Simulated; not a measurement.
Reactions of `[OH][Ge][OH]`.

Calculated with an electronic-structure code (gas phase, PBE0-D4/def2-TZVP geometries, no zero-point term in ΔE). CCSD(T)/CBS is the MP2 limit (def2-TZVPP, def2-QZVPP) plus CCSD(T) − MP2 in def2-TZVPP, frozen cores. This one scheme is used for every species, atoms too. Functionals use def2-TZVPP. No spin–orbit coupling; open shells (•) take unrestricted orbitals. Spin–orbit coupling would lower the free atoms: a little for O; clearly for Ge. Bonds to Br, Ge are less sure, by a few kJ/mol each and by 10 to 20 or more in all where they break to atoms, as the def2 sets lack core-valence functions. Scalar relativity is left out up to krypton. One conformer a species, not always the lowest.

| reaction | CCSD(T)/CBS(def2) (kJ/mol) |
| --- | --- |
| `[OH][Ge][OH]` + H–F → `[OH][Ge][F]` + H₂O | ? |
| `[OH][Ge][OH]` → Ge• + 2 H• + 2 O• | ? |
| `[OH][Ge][OH]` + HCl → `[OH][Ge][Cl]` + H₂O | -49 |
| `[OH][Ge][OH]` + CH₃OH → `C[O][Ge][OH]` + H₂O | -12 |
| `[OH][Ge][OH]` + HBr → `[OH][Ge][Br]` + H₂O | -57 |
| `[OH][Ge][OH]` + H₂S → `[OH][Ge][SH]` + H₂O | -14 |
| `[OH][Ge][OH]` + CH₃SH → `C[S][Ge][OH]` + H₂O | -16 |
| `[OH][Ge][OH]` + H₂ → `[OH][GeH]` + H₂O | 85 |

**Question.** Fill in the missing values. (An estimate is asked.)

**Answer.** Computed: `[OH][Ge][OH]` + H–F → `[OH][Ge][F]` + H₂O: -40.4 kJ/mol; `[OH][Ge][OH]` → Ge• + 2 H• + 2 O•: +1793.2 kJ/mol.

Largest T1 diagnostic: 0.016, for `[OH][GeH]`.

Wall-clock times of runs on species here (2 to 8 atoms): PBE0-D4/def2-TZVPP single point (16 runs), 0.05 to 7.5 s each; PBE0-D4/def2-TZVP vibrational analysis (14 runs), 0.15 to 82 s each. They ran on 2 to 4 threads of AMD EPYC 7R13 or Intel Xeon 6975P-C (where recorded). Some hosts were shared, so the times are rough. The program was a development build.
